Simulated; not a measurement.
# Nudged elastic band run: BF$_{2}$H$_{4}$N

Input:

```yaml
crystal:
  periodic: [false, false, false]
  atoms:
    - { symbol: B, position_ang: [0.042893, -0.132662, 0.163582] }
    - { symbol: F, position_ang: [0.215593, 0.655153, 1.278524] }
    - { symbol: H, position_ang: [0.968747, -0.114598, -0.641269] }
    - { symbol: F, position_ang: [-1.215976, -0.03631, -0.383747] }
    - { symbol: "N", position_ang: [0.053851, -1.68386, 0.799235] }
    - { symbol: H, position_ang: [-0.095831, -2.37841, 0.066978] }
    - { symbol: H, position_ang: [0.940683, -1.881268, 1.2635] }
    - { symbol: H, position_ang: [-0.698959, -1.767546, 1.486195] }
basis:
  gaussian: { orbitals: def2-SVP }
hamiltonian:
  xc: pbe0
neb:
  order_check: false
  images: 9
  f_tol: 0.05
  max_iterations: 60
  final_atoms:
    - { symbol: B, position_ang: [0.10068218, -0.57563293, -0.36623674] }
    - { symbol: F, position_ang: [-0.38071225, 0.19544898, 2.35044932] }
    - { symbol: H, position_ang: [1.06556872, 0.11898405, -0.55715117] }
    - { symbol: F, position_ang: [-1.06630733, -0.26748338, -0.91655422] }
    - { symbol: "N", position_ang: [0.18069034, -1.72452728, 0.45415527] }
    - { symbol: H, position_ang: [-0.57237291, -2.40497178, 0.47246613] }
    - { symbol: H, position_ang: [1.07839812, -2.09983429, 0.73426261] }
    - { symbol: H, position_ang: [-0.19494588, -0.58148436, 1.8616068] }
  initial_path:
    images:
      - { positions_ang: [[0.042893, -0.132662, 0.163582], [0.215593, 0.655153, 1.278524], [0.968747, -0.114598, -0.641269], [-1.215976, -0.03631, -0.383747], [0.053851, -1.68386, 0.799235], [-0.095831, -2.37841, 0.066978], [0.940683, -1.881268, 1.2635], [-0.698959, -1.767546, 1.486195]] }
      - { positions_ang: [[0.02429233, -0.10903894, 0.12672061], [0.16797709, 0.52926462, 1.35253144], [0.96886485, -0.08814911, -0.63974037], [-1.21333755, -0.04546369, -0.43905836], [0.06641339, -1.69680702, 0.75976487], [-0.15171414, -2.41108185, 0.0734878], [0.89339524, -1.8948218, 1.30303286], [-0.54489021, -1.62340321, 1.49625916]] }
      - { positions_ang: [[0.00569167, -0.08541589, 0.08985922], [0.12036118, 0.40337624, 1.42653887], [0.9689827, -0.06170023, -0.63821175], [-1.21069909, -0.05461737, -0.49436973], [0.07897578, -1.70975403, 0.72029474], [-0.20759729, -2.44375369, 0.07999761], [0.84610748, -1.9083756, 1.34256573], [-0.39082142, -1.47926042, 1.50632331]] }
      - { positions_ang: [[-0.012909, -0.06179283, 0.05299782], [0.07274527, 0.27748786, 1.50054631], [0.96910055, -0.03525134, -0.63668312], [-1.20806064, -0.06377106, -0.54968109], [0.09153817, -1.72270105, 0.68082461], [-0.26348043, -2.47642554, 0.08650741], [0.79881971, -1.9219294, 1.38209859], [-0.23675264, -1.33511763, 1.51638747]] }
      - { positions_ang: [[-0.03150967, -0.03816978, 0.01613643], [0.02512936, 0.15159947, 1.57455375], [0.9692184, -0.00880245, -0.63515449], [-1.20542218, -0.07292475, -0.60499246], [0.10410056, -1.73564807, 0.64135448], [-0.31936357, -2.50909739, 0.09301721], [0.75153195, -1.9354832, 1.42163145], [-0.08268385, -1.19097484, 1.52645163]] }
      - { positions_ang: [[-0.05011033, -0.01454672, -0.02072496], [-0.02248655, 0.02571109, 1.64856118], [0.96933625, 0.01764644, -0.63362587], [-1.20278373, -0.08207844, -0.66030382], [0.11666296, -1.74859508, 0.60188435], [-0.37524672, -2.54176923, 0.09952702], [0.70424419, -1.94903701, 1.46116431], [0.07138494, -1.04683205, 1.53651578]] }
      - { positions_ang: [[-0.01995183, -0.12676397, -0.08982732], [-0.09413169, 0.05965867, 1.78893881], [0.98858274, 0.03791396, -0.61833093], [-1.17548845, -0.11915943, -0.7115539], [0.12946843, -1.74378152, 0.57233853], [-0.41467195, -2.51440974, 0.17411484], [0.77907497, -1.97919646, 1.31578397], [0.01811878, -0.95376251, 1.60153399]] }
      - { positions_ang: [[0.01020667, -0.23898121, -0.15892967], [-0.16577683, 0.09360625, 1.92931644], [1.00782924, 0.05818148, -0.60303599], [-1.14819317, -0.15624042, -0.76280398], [0.14227391, -1.73896796, 0.54279272], [-0.45409719, -2.48705025, 0.24870266], [0.85390576, -2.00935592, 1.17040363], [-0.03514739, -0.86069297, 1.66655219]] }
      - { positions_ang: [[0.04036518, -0.35119845, -0.22803203], [-0.23742197, 0.12755382, 2.06969407], [1.02707573, 0.078449, -0.58774105], [-1.12089789, -0.19332141, -0.81405406], [0.15507938, -1.7341544, 0.5132469], [-0.49352243, -2.45969076, 0.32329049], [0.92873655, -2.03951537, 1.02502329], [-0.08841355, -0.76762344, 1.73157039]] }
      - { positions_ang: [[0.07052368, -0.46341569, -0.29713439], [-0.30906711, 0.1615014, 2.2100717], [1.04632223, 0.09871653, -0.57244611], [-1.09360261, -0.2304024, -0.86530414], [0.16788486, -1.72934084, 0.48370109], [-0.53294767, -2.43233127, 0.39787831], [1.00356733, -2.06967483, 0.87964295], [-0.14167971, -0.6745539, 1.7965886]] }
      - { positions_ang: [[0.10068218, -0.57563293, -0.36623674], [-0.38071225, 0.19544898, 2.35044932], [1.06556872, 0.11898405, -0.55715117], [-1.06630733, -0.26748338, -0.91655422], [0.18069034, -1.72452728, 0.45415527], [-0.57237291, -2.40497178, 0.47246613], [1.07839812, -2.09983429, 0.73426261], [-0.19494588, -0.58148436, 1.8616068]] }
```

Launched with:

```bash
$ dft run input.yaml --threads 1 --pin off --max-ram 2048MiB --backend cpu --events-out ev --progress --plain --runs-dir out
```

Output, in part (warnings, iteration lines, the closing report on the highest movable image, with atoms numbered from 0):

```
NEB end point (image 0): max|allowed force component| = 1.432e-3 eV/Å (the criterion of neb.relax_end_points is 1.000e-2)
NEB end point (image 10): max|allowed force component| = 2.658e-2 eV/Å (the criterion of neb.relax_end_points is 1.000e-2)
NEB iter   1: max|band force component| = 5.695e0 eV/Å  barrier→ = 4.8135 eV  barrier← = 3.7324 eV  Δτ_max = 0.2000 Å  (272 SCF iters)
NEB iter   2: max|band force component| = 3.014e0 eV/Å  barrier→ = 2.6697 eV  barrier← = 1.5887 eV  Δτ_max = 0.2000 Å  (295 SCF iters)
NEB iter   3: max|band force component| = 3.213e0 eV/Å  barrier→ = 1.6634 eV  barrier← = 0.5823 eV  Δτ_max = 0.1013 Å  (258 SCF iters)
NEB iter   4: max|band force component| = 1.872e0 eV/Å  barrier→ = 1.5067 eV  barrier← = 0.4256 eV  Δτ_max = 0.0998 Å  (251 SCF iters)
NEB iter   5: max|band force component| = 8.950e-1 eV/Å  barrier→ = 1.4581 eV  barrier← = 0.3771 eV  Δτ_max = 0.1955 Å  (259 SCF iters)
NEB iter   6: max|band force component| = 5.705e-1 eV/Å  barrier→ = 1.4039 eV  barrier← = 0.3228 eV  Δτ_max = 0.1449 Å  (250 SCF iters)
NEB iter   7: max|band force component| = 3.805e-1 eV/Å  barrier→ = 1.4172 eV  barrier← = 0.3361 eV  CI = image 7  Δτ_max = 0.1257 Å  (250 SCF iters)
NEB iter   8: max|band force component| = 6.123e-1 eV/Å  barrier→ = 1.4394 eV  barrier← = 0.3583 eV  CI = image 7  Δτ_max = 0.0304 Å  (257 SCF iters)
NEB iter   9: max|band force component| = 2.540e-1 eV/Å  barrier→ = 1.4367 eV  barrier← = 0.3556 eV  CI = image 7  Δτ_max = 0.0162 Å  (253 SCF iters)
NEB iter  10: max|band force component| = 8.988e-2 eV/Å  barrier→ = 1.4361 eV  barrier← = 0.3550 eV  CI = image 7  Δτ_max = 0.0070 Å  (228 SCF iters)
NEB iter  11: max|band force component| = 3.774e-2 eV/Å  barrier→ = 1.4358 eV  barrier← = 0.3547 eV  CI = image 7  Δτ_max = 0.0000 Å  (420 SCF iters)
Total energy: -7653.86147180 eV, -281.2742211151 hartree
Atom 0 at     0.051087    -0.401947    -0.007153 Å, force     0.016322    -0.010953    -0.009280 eV/Å
Atom 1 at    -0.306044     0.257350     1.611174 Å, force    -0.001722     0.017312     0.013606 eV/Å
Atom 2 at     1.065882     0.160414    -0.339820 Å, force    -0.001920     0.000566     0.011456 eV/Å
Atom 3 at    -1.077312    -0.205829    -0.701328 Å, force    -0.018704     0.005147    -0.008569 eV/Å
Atom 4 at     0.148984    -1.745467     0.678271 Å, force     0.010529    -0.008233     0.006141 eV/Å
Atom 5 at    -0.572840    -2.415290     0.422053 Å, force    -0.005545     0.005629     0.005754 eV/Å
Atom 6 at     1.061572    -2.190152     0.696155 Å, force    -0.000834     0.004596     0.000613 eV/Å
Atom 7 at    -0.160328    -0.798580     1.673646 Å, force     0.001872    -0.014064    -0.019721 eV/Å
Dipole moment:     0.245273    -0.704452     0.128975 e Å
```

It converged. A vibrational analysis at the climbing image gives one clearly imaginary mode, 647i cm⁻¹: a first-order saddle point. The orbitals stay closed-shell, which can raise the energy where a bond breaks towards radicals; this wasn't checked here.

Final band (atoms are numbered from 1 in the order of the input):

| image | path coordinate (Å) | energy (kcal/mol) | B1–F2 (Å) | N5–H8 (Å) | F2–H8 (Å) |
| --- | --- | --- | --- | --- | --- |
| 0 | 0.00 | 0.0 | 1.38 | 1.02 | 2.60 |
| 1 | 0.34 | 0.1 | 1.38 | 1.02 | 2.49 |
| 2 | 0.69 | 0.4 | 1.38 | 1.02 | 2.41 |
| 3 | 1.03 | 0.7 | 1.38 | 1.02 | 2.35 |
| 4 | 1.37 | 1.0 | 1.38 | 1.02 | 2.22 |
| 5 | 1.71 | 5.7 | 1.42 | 1.03 | 1.80 |
| 6 | 2.05 | 21.3 | 1.55 | 1.14 | 1.39 |
| 7 | 2.40 | 33.1 | 1.78 | 1.41 | 1.07 |
| 8 | 2.75 | 28.8 | 2.17 | 1.67 | 0.96 |
| 9 | 3.11 | 25.6 | 2.57 | 1.83 | 0.94 |
| 10 | 3.46 | 24.9 | 2.86 | 1.85 | 0.94 |

Run time: 3.4 min on 1 thread of Arm Neoverse V2 (shared host), peak memory 0.14 GiB.
